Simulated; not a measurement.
# Nudged elastic band run: CH$_{6}$BFS

Input file:

```yaml
crystal:
  periodic: [false, false, false]
  atoms:
    - { symbol: B, position_ang: [-0.230028, -0.464981, 0.009377] }
    - { symbol: H, position_ang: [-0.422564, -0.989784, 1.073144] }
    - { symbol: F, position_ang: [1.031117, -0.205062, -0.295987] }
    - { symbol: C, position_ang: [-1.376309, -0.166337, -1.020683] }
    - { symbol: H, position_ang: [-1.78977, -1.117583, -1.374918] }
    - { symbol: H, position_ang: [-2.197677, 0.366848, -0.535817] }
    - { symbol: H, position_ang: [-1.036747, 0.405952, -1.88507] }
    - { symbol: S, position_ang: [-0.027674, 2.669906, 1.62892] }
    - { symbol: H, position_ang: [1.177696, 2.495229, 1.081796] }
    - { symbol: H, position_ang: [0.300157, 2.071012, 2.776637] }
basis:
  gaussian: { orbitals: def2-SVP }
hamiltonian:
  xc: hf
neb:
  order_check: false
  images: 5
  f_tol: 0.05
  max_iterations: 60
  final_atoms:
    - { symbol: B, position_ang: [0.02619055, 0.77695196, -0.64735693] }
    - { symbol: H, position_ang: [-0.54814568, -0.50263012, 3.78093553] }
    - { symbol: F, position_ang: [1.1856309, 0.29907223, -1.06828625] }
    - { symbol: C, position_ang: [-1.30768362, 0.11106973, -1.13880051] }
    - { symbol: H, position_ang: [-1.31890839, -0.94021354, -0.83669122] }
    - { symbol: H, position_ang: [-2.20829784, 0.59191579, -0.75927104] }
    - { symbol: H, position_ang: [-1.33626557, 0.12504693, -2.23239033] }
    - { symbol: S, position_ang: [0.03979449, 2.19687817, 0.48898234] }
    - { symbol: H, position_ang: [1.36332136, 2.35086498, 0.5782278] }
    - { symbol: H, position_ang: [-0.46743518, 0.05624386, 3.29204962] }
  initial_path:
    images:
      - { positions_ang: [[-0.230028, -0.464981, 0.009377], [-0.422564, -0.989784, 1.073144], [1.031117, -0.205062, -0.295987], [-1.376309, -0.166337, -1.020683], [-1.78977, -1.117583, -1.374918], [-2.197677, 0.366848, -0.535817], [-1.036747, 0.405952, -1.88507], [-0.027674, 2.669906, 1.62892], [1.177696, 2.495229, 1.081796], [0.300157, 2.071012, 2.776637]] }
      - { positions_ang: [[-0.15014863, -0.30929524, 0.01474827], [-0.30536343, -0.65790853, 1.236555], [1.08263142, -0.1345336, -0.38859534], [-1.36161194, -0.1133003, -0.96241753], [-1.82612228, -1.05842894, -1.13120286], [-2.11715337, 0.53456579, -0.5488452], [-1.04916968, 0.28462644, -1.89813934], [0.00182251, 2.47335416, 1.32415785], [0.96682464, 2.3719605, 1.39698454], [0.18649178, 1.67415971, 2.41415362]] }
      - { positions_ang: [[-0.07026926, -0.15360947, 0.02011954], [-0.18816286, -0.32603305, 1.399966], [1.13414583, -0.0640052, -0.48120369], [-1.34691489, -0.0602636, -0.90415206], [-1.86247457, -0.99927488, -0.88748772], [-2.03662975, 0.70228358, -0.5618734], [-1.06159237, 0.16330089, -1.91120868], [0.03131903, 2.27680231, 1.01939569], [0.75595328, 2.248692, 1.71217308], [0.07282656, 1.27730742, 2.05167023]] }
      - { positions_ang: [[0.00961011, 0.00207629, 0.02549081], [-0.0709623, 0.00584242, 1.56337699], [1.18566025, 0.00652321, -0.57381203], [-1.33221783, -0.0072269, -0.84588659], [-1.89882685, -0.94012082, -0.64377258], [-1.95610612, 0.87000137, -0.5749016], [-1.07401505, 0.04197533, -1.92427802], [0.06081554, 2.08025047, 0.71463354], [0.54508192, 2.1254235, 2.02736163], [-0.04083866, 0.88045513, 1.68918685]] }
      - { positions_ang: [[0.01513692, 0.26036818, -0.19879177], [-0.23002342, -0.16364843, 2.30256317], [1.18565047, 0.10403955, -0.73863677], [-1.32403976, 0.03220531, -0.94352456], [-1.7055207, -0.94015173, -0.70807879], [-2.04017003, 0.77730618, -0.63635808], [-1.16143189, 0.06966586, -2.02698213], [0.05380852, 2.11912637, 0.63941647], [0.8178284, 2.20057066, 1.54431702], [-0.1830375, 0.60571804, 2.22347444]] }
      - { positions_ang: [[0.02066374, 0.51866007, -0.42307435], [-0.38908455, -0.33313928, 3.04174935], [1.18564068, 0.20155589, -0.90346151], [-1.31586169, 0.07163752, -1.04116254], [-1.51221455, -0.94018264, -0.77238501], [-2.12423394, 0.68461099, -0.69781456], [-1.24884873, 0.0973564, -2.12968623], [0.0468015, 2.15800227, 0.56419941], [1.09057488, 2.27571782, 1.06127241], [-0.32523634, 0.33098095, 2.75776203]] }
      - { positions_ang: [[0.02619055, 0.77695196, -0.64735693], [-0.54814568, -0.50263012, 3.78093553], [1.1856309, 0.29907223, -1.06828625], [-1.30768362, 0.11106973, -1.13880051], [-1.31890839, -0.94021354, -0.83669122], [-2.20829784, 0.59191579, -0.75927104], [-1.33626557, 0.12504693, -2.23239033], [0.03979449, 2.19687817, 0.48898234], [1.36332136, 2.35086498, 0.5782278], [-0.46743518, 0.05624386, 3.29204962]] }
```

Launched with:

```bash
$ dft run input.yaml --threads 1 --pin off --max-ram 2048MiB --backend cpu --events-out ev --progress --plain --runs-dir out
```

Output, in part (warnings, iteration lines, the closing report on the highest movable image, with atoms numbered from 0):

```
NEB end point (image 0): max|allowed force component| = 2.692e-2 eV/Å (the criterion of neb.relax_end_points is 1.000e-2)
NEB end point (image 6): max|allowed force component| = 2.331e-2 eV/Å (the criterion of neb.relax_end_points is 1.000e-2)
NEB iter   1: max|band force component| = 2.775e1 eV/Å  barrier→ = 5.4926 eV  barrier← = 5.7802 eV  Δτ_max = 0.2000 Å  (248 SCF iters)
NEB iter   2: max|band force component| = 7.116e0 eV/Å  barrier→ = 2.9686 eV  barrier← = 3.2562 eV  Δτ_max = 0.1999 Å  (176 SCF iters)
NEB iter   3: max|band force component| = 2.855e0 eV/Å  barrier→ = 2.0546 eV  barrier← = 2.3422 eV  Δτ_max = 0.2000 Å  (176 SCF iters)
NEB iter   4: max|band force component| = 3.018e0 eV/Å  barrier→ = 1.7995 eV  barrier← = 2.0871 eV  Δτ_max = 0.1005 Å  (159 SCF iters)
NEB iter   5: max|band force component| = 1.923e0 eV/Å  barrier→ = 1.2940 eV  barrier← = 1.5816 eV  Δτ_max = 0.1002 Å  (161 SCF iters)
NEB iter   6: max|band force component| = 1.183e0 eV/Å  barrier→ = 0.9516 eV  barrier← = 1.2392 eV  Δτ_max = 0.1000 Å  (163 SCF iters)
NEB iter   7: max|band force component| = 8.638e-1 eV/Å  barrier→ = 0.8047 eV  barrier← = 1.0923 eV  Δτ_max = 0.1001 Å  (168 SCF iters)
NEB iter   8: max|band force component| = 6.111e-1 eV/Å  barrier→ = 0.7809 eV  barrier← = 1.0685 eV  Δτ_max = 0.1001 Å  (163 SCF iters)
NEB iter   9: max|band force component| = 1.240e0 eV/Å  barrier→ = 0.7543 eV  barrier← = 1.0419 eV  CI = image 2  Δτ_max = 0.1001 Å  (157 SCF iters)
NEB iter  10: max|band force component| = 1.386e0 eV/Å  barrier→ = 0.9156 eV  barrier← = 1.2032 eV  CI = image 2  Δτ_max = 0.2000 Å  (164 SCF iters)
NEB iter  11: max|band force component| = 2.044e0 eV/Å  barrier→ = 1.7245 eV  barrier← = 2.0121 eV  CI = image 2  Δτ_max = 0.2000 Å  (167 SCF iters)
NEB iter  12: max|band force component| = 2.182e0 eV/Å  barrier→ = 2.2256 eV  barrier← = 2.5132 eV  CI = image 2  Δτ_max = 0.1015 Å  (167 SCF iters)
NEB iter  13: max|band force component| = 2.063e0 eV/Å  barrier→ = 2.2020 eV  barrier← = 2.4896 eV  CI = image 2  Δτ_max = 0.0896 Å  (159 SCF iters)
NEB iter  14: max|band force component| = 9.992e-1 eV/Å  barrier→ = 2.0103 eV  barrier← = 2.2979 eV  CI = image 2  Δτ_max = 0.0813 Å  (162 SCF iters)
NEB iter  15: max|band force component| = 6.740e-1 eV/Å  barrier→ = 1.9104 eV  barrier← = 2.1980 eV  CI = image 2  Δτ_max = 0.0925 Å  (163 SCF iters)
NEB iter  16: max|band force component| = 2.389e-1 eV/Å  barrier→ = 1.8796 eV  barrier← = 2.1672 eV  CI = image 2  Δτ_max = 0.0432 Å  (158 SCF iters)
NEB iter  17: max|band force component| = 2.068e-1 eV/Å  barrier→ = 1.8696 eV  barrier← = 2.1572 eV  CI = image 2  Δτ_max = 0.0438 Å  (166 SCF iters)
NEB iter  18: max|band force component| = 9.839e-2 eV/Å  barrier→ = 1.8669 eV  barrier← = 2.1546 eV  CI = image 2  Δτ_max = 0.0481 Å  (172 SCF iters)
NEB iter  19: max|band force component| = 1.047e-1 eV/Å  barrier→ = 1.8662 eV  barrier← = 2.1538 eV  CI = image 2  Δτ_max = 0.0241 Å  (169 SCF iters)
NEB iter  20: max|band force component| = 6.619e-2 eV/Å  barrier→ = 1.8660 eV  barrier← = 2.1537 eV  CI = image 2  Δτ_max = 0.0057 Å  (171 SCF iters)
NEB iter  21: max|band force component| = 3.840e-2 eV/Å  barrier→ = 1.8660 eV  barrier← = 2.1536 eV  CI = image 2  Δτ_max = 0.0000 Å  (417 SCF iters)
Total energy: -15313.33646270 eV, -562.7547352521 hartree
Atom 0 at    -0.101557     0.229676     0.230067 Å, force    -0.029114     0.002280     0.002113 eV/Å
Atom 1 at    -0.417205    -0.279318     1.419118 Å, force     0.000443    -0.001349    -0.000824 eV/Å
Atom 2 at     1.147237    -0.159422    -0.073778 Å, force     0.019014    -0.007962    -0.006583 eV/Å
Atom 3 at    -1.310223     0.053236    -0.773930 Å, force     0.002431    -0.002209    -0.001302 eV/Å
Atom 4 at    -1.450879    -1.005484    -1.006774 Å, force     0.004096     0.002266     0.001081 eV/Å
Atom 5 at    -2.251882     0.437477    -0.377119 Å, force     0.000451    -0.000350     0.001029 eV/Å
Atom 6 at    -1.096325     0.577618    -1.707882 Å, force    -0.000683     0.000830    -0.000977 eV/Å
Atom 7 at    -0.037374     2.237640     0.912705 Å, force     0.002021     0.004014    -0.001264 eV/Å
Atom 8 at     1.245272     2.224452     1.285778 Å, force    -0.000109     0.001000     0.001271 eV/Å
Atom 9 at    -0.298863     0.749324     1.549213 Å, force     0.001451     0.001479     0.005456 eV/Å
Dipole moment:    -0.126254    -0.030649     0.255024 e Å
```

It converged. Neighbouring images differ by up to 1.8 eV, so the band resolves the path poorly. A vibrational analysis at the climbing image gives one clearly imaginary mode, 1417i cm⁻¹: a first-order saddle point. The orbitals stay closed-shell, which can raise the energy where a bond breaks towards radicals; this wasn't checked here.

Final band (atoms are numbered from 1 in the order of the input):

```csv
image,path coordinate (Å),energy (eV),B1–H2 (Å),S8–H10 (Å),B1–S8 (Å)
0,0.00,0.00,1.20,1.34,3.53
1,1.31,0.12,1.20,1.33,3.10
2,2.62,1.87,1.33,1.64,2.12
3,3.67,0.09,2.25,2.54,1.84
4,4.73,-0.25,3.06,3.29,1.82
5,5.78,-0.28,3.93,3.55,1.82
6,6.84,-0.29,4.65,3.56,1.82
```

The run took 2 min on 1 thread of Arm Neoverse V2, with other jobs on the host, peak memory 0.17 GiB.
